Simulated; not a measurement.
Reactions of C₆H₇F₅O₂Ti, SMILES `CC1=CC(C(F)(F)F)=[O+][Ti-]([CH3])([F])([F])[O]1`.

Program: an electronic-structure code. Geometries: PBE0-D4/def2-TZVP. ΔE: electronic, gas phase. CCSD(T)/CBS adds triple-zeta CCSD(T) − MP2 to the extrapolated MP2 energy (def2 sets, frozen cores). This one scheme is used for every species. Functionals use def2-TZVPP. For Ti outer-core shells are correlated without core-valence functions, which leaves a few kJ/mol of doubt a bond. Scalar relativity is left out up to krypton. Each species was taken in one conformer, which may not be the lowest.

```csv
reaction,PBE0-D4 (kJ/mol),r2SCAN-D4 (kJ/mol),B2PLYP (kJ/mol),CCSD(T)/CBS(def2) (kJ/mol)
`CC1=CC(C(F)(F)F)=[O+][Ti-]([CH3])([F])([F])[O]1` + H₂O → `CC1=CC(C(F)(F)F)=[O+][Ti-]([OH])([F])([F])[O]1` + CH₄,-144,-155,-156,-139
`CC1=CC(C(F)(F)F)=[O+][Ti-]([CH3])([F])([F])[O]1` + HCl → `CC1=CC(C(F)(F)F)=[O+][Ti-]([F])([F])([Cl])[O]1` + CH₄,-169,-180,-177,-162
`CC1=CC(C(F)(F)F)=[O+][Ti-]([CH3])([F])([F])[O]1` + H–F → `CC1=CC(C(F)(F)F)=[O+][Ti-]([F])([F])([F])[O]1` + CH₄,-189,-205,-201,-179
`CC1=CC(C(F)(F)F)=[O+][Ti-]([CH3])([F])([F])[O]1` + HCl → `CC1=CC(C(F)(F)F)=[O+][Ti-]([CH3])([F])([Cl])[O]1` + H–F,18,23,21,12
```

Largest T1 diagnostic: 0.021, for `CC1=CC(C(F)(F)F)=[O+][Ti-]([F])([F])([Cl])[O]1`.

Wall times of runs on species here (2 to 21 atoms): PBE0-D4/def2-TZVP vibrational analysis (4 runs), 0.8 to 1.7 s each on 2 threads; CCSD(T)/def2-TZVPP single point (9 runs), 0.25 s to 1.9 min each on 2 to 11 threads, plus one NVIDIA H100 GPU for 5 of the runs. The processor was AMD EPYC 7R13 (where recorded). Some hosts were shared, and the program was a development build.
